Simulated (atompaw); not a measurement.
**Scattering properties, PAW (atompaw) potential for Cr (Z = 24)**

Cr (Z = 24), PAW, made with atompaw 4.2.0.5 (PBE, scalar-relativistic). Core [Ne] 3s2, reference 3p6 3d3 4s0 4p0 (charge +3). Waves: 4s (bound, empty): rc 2.55 bohr; 4s channel at -1.1 Ry: rc 2.55 bohr; 3p (bound): rc 1.15 bohr; 4p (bound, empty): rc 1.55 bohr; 3d (bound): rc 1.20 bohr; 3d channel at 0.8 Ry: rc 1.20 bohr. Local part: ultrasoft scheme with l = 3 at -0.5 Ry, radius 2.00 bohr. Core correction: smooth core density matched at 1.65 bohr. Augmentation charge: sinc compensation charge, radius 2.00 bohr; PAW radius 2.55 bohr; waves and projectors: custom rrkj gramschmidtortho.

The phase is arctan(r·u′/u) with u = r·R(r), unwrapped; energies in Ry, scanned from -8 to 5 Ry. A pole is an energy at which the radial function vanishes at the test radius. The pseudo phase is shifted by a multiple of π to meet the all-electron one at the reference energy, and phase errors are pseudo minus all-electron; the curves can meet again beyond the range given. Levels narrower than the energy grid can be missing from the lists of poles.

Q: For each channel, where are the poles, and over which energies does the pseudopotential scatter like the atom?

A:

| channel | radius (bohr) | reference energy (Ry) | poles, all-electron | poles, pseudo | unbroken range about the reference energy with phases within 0.05 rad | phase error 1 Ry above the reference energy (rad) |
| --- | --- | --- | --- | --- | --- | --- |
| s | 2.57 | -2.13 | -0.32 | -0.45, -0.29 | below -0.4 | +0.000 |
| p | 2.57 | -1.66 | -6.12, 0.64 | -6.12, 0.62 | below 3.4 | -0.001 |
| d | 2.57 | -2.88 | -2.76, 2.18 | -2.76, 2.14 | below 3.6 | -0.002 |

Phases in the p channel:

| E (Ry) | all-electron | pseudo |
| --- | --- | --- |
| -8.00 | 1.403 | 1.403 |
| -7.52 | 1.394 | 1.394 |
| -7.04 | 1.382 | 1.382 |
| -6.56 | 1.360 | 1.360 |
| -6.08 | -1.683 | -1.683 |
| -5.60 | -1.771 | -1.771 |
| -5.12 | -1.796 | -1.796 |
| -4.64 | -1.821 | -1.821 |
| -4.16 | -1.853 | -1.853 |
| -3.68 | -1.897 | -1.897 |
| -3.20 | -1.965 | -1.966 |
| -2.72 | -2.086 | -2.087 |
| -2.24 | -2.356 | -2.356 |
| -1.76 | -3.100 | -3.100 |
| -1.28 | -4.041 | -4.041 |
| -0.80 | -4.412 | -4.412 |
| -0.32 | -4.567 | -4.568 |
| 0.16 | -4.654 | -4.655 |
| 0.64 | -4.712 | -4.714 |
| 1.12 | -4.759 | -4.762 |
| 1.60 | -4.801 | -4.806 |
| 2.08 | -4.846 | -4.854 |
| 2.56 | -4.900 | -4.914 |
| 3.04 | -4.975 | -5.003 |
| 3.52 | -5.103 | -5.173 |
| 4.00 | -5.387 | -5.621 |
| 4.48 | -6.192 | -6.728 |
| 4.96 | -7.125 | -7.355 |

The atompaw run behind this took 1.6 s of wall time on one thread (processor not recorded).
